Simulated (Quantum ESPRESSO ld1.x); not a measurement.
Q: The mean radii <r> (bohr) of the occupied orbitals of an atom or ion are listed with their occupations. Method: Dirac Kohn-Sham, BLYP, spin-unpolarised, spherical densities, point nucleus; computed with ld1.x of Quantum ESPRESSO 7.5.

orbital  occ.      <r>
1s1/2       2  0.01553
2s1/2       2  0.06464
2p1/2       2  0.05290
2p3/2       4  0.06208
3s1/2       2   0.1681
3p1/2       2   0.1587
3p3/2       4   0.1754
3d3/2       4   0.1521
3d5/2       6   0.1571
4s1/2       2   0.3697
4p1/2       2   0.3702
4p3/2       4   0.4051
4d3/2       4   0.4076
4d5/2       6   0.4186
4f5/2       6   0.4248
4f7/2       8   0.4308
5s1/2       2   0.8020
5p1/2       2   0.8465
5p3/2       4   0.9258
5d3/2     3.2    1.073
5d5/2     4.8    1.101

Name the element and its charge. Open shells, if any, are shared by 2j + 1.

A: Z = 84, polonium, charge +8: Po8+ in [Xe] 4f14 5d8. The 1s radius gives Z: for a bare nucleus <r> = (2 gamma + 1)/(2Z) with gamma = sqrt(1 - (Z/c)^2), 0.01536 bohr for Z = 84, and screening makes it slightly larger (0.01553 here). The occupations add up to 76, and the charge is Z minus that.

The run behind this took 1.2 s of wall time on one thread (processor not recorded).
